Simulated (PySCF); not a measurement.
Isomers of C6H11N. Theory: PBE0-D3(BJ)/def2-SVP geometry optimisation, gas phase (PySCF 2.14.0). Energies are electronic, without zero-point or thermal terms, for one conformer each. No frequencies were run at this level. Point groups hold within 0.08 Å.

Question: Order them by energy at this level, lowest first, and give relative energies in kcal/mol.
A. `[NH:1]=[C:2]1[CH2:3][CH2:4][CH2:5][CH2:6][CH2:7]1` with N1–C2–C3–C4 -128°, C2–C3–C4–C5 -53°, C3–C4–C5–C6 56°, C4–C5–C6–C7 -56°
B. `[CH2:1]=[C:2](/[CH:3]=[CH:4]\[CH3:5])[CH2:6][NH2:7]` with C1–C2–C3–C4 -173°, C1–C2–C6–N7 -9°, C2–C6–N7–H 173° and -69°
C. `[CH2:1]=[N:2][CH:3]1[CH2:4][CH2:5][CH2:6][CH2:7]1` with C1–N2–C3–C4 119°, N2–C3–C4–C5 138°, C3–C4–C5–C6 -38°, C4–C5–C6–C7 42°, C5–C6–C7–C3 -30°
D. `[CH3:1][CH2:2][CH2:3][CH2:4][CH2:5][C:6]#[N:7]` with C1–C2–C3–C4 180°, C2–C3–C4–C5 180°, C3–C4–C5–C6 -62° (hexanenitrile)
E. `[CH3:1][CH2:2][CH:3]([C:4]#[N:5])[CH2:6][CH3:7]` with C1–C2–C3–C4 -59°, C2–C3–C6–C7 -176° (2-ethylbutanenitrile)
F. `[CH2:1]=[CH:2][N:3]1[CH2:4][CH2:5][CH2:6][CH2:7]1` with C1–C2–N3–C4 1°, C2–N3–C4–C5 172°, N3–C4–C5–C6 29°, C4–C5–C6–C7 -38°, C5–C6–C7–N3 32°

Answer: A (0.0), E (9.4), D (10.5), F (16.0), C (17.0), B (35.2).

As drawn, the lowest has a C=N bond, which the highest lacks; the highest has a C=C bond outside aromatic rings, which the lowest lacks. Neighbours under 2.5 kcal/mol apart (CCC(C#N)CC and CCCCCC#N; C=CN1CCCC1 and C=NC1CCCC1) can change places with a better method, another conformer or zero-point energy.

| SMILES | E (Eh) | E rel (kcal/mol) | dipole (D) | point group | A, B, C (MHz) |
| --- | --- | --- | --- | --- | --- |
| N=C1CCCCC1 | -289.47129 | 0.0 | 2.42 | – | 4193, 2504, 1760 |
| CCC(C#N)CC | -289.45629 | 9.4 | 3.83 | Cs | 3532, 1874, 1323 |
| CCCCCC#N | -289.45455 | 10.5 | 3.87 | C1 | 5460, 1122, 985.6 |
| C=CN1CCCC1 | -289.44587 | 16.0 | 2.10 | C1 | 6071, 1926, 1541 |
| C=NC1CCCC1 | -289.44426 | 17.0 | 1.22 | C1 | 5947, 1833, 1562 |
| C=C(/C=C\C)CN | -289.41517 | 35.2 | 1.82 | C1 | 4154, 1727, 1250 |

Timing: 6 timed runs behind this (PBE0-D3(BJ)/def2-SVP geometry optimisation; inputs of 18 atoms) took 43 s to 1.9 min of wall time each (median 57 s), on one thread of Arm Neoverse V1 (where recorded). Some hosts were shared with other jobs.
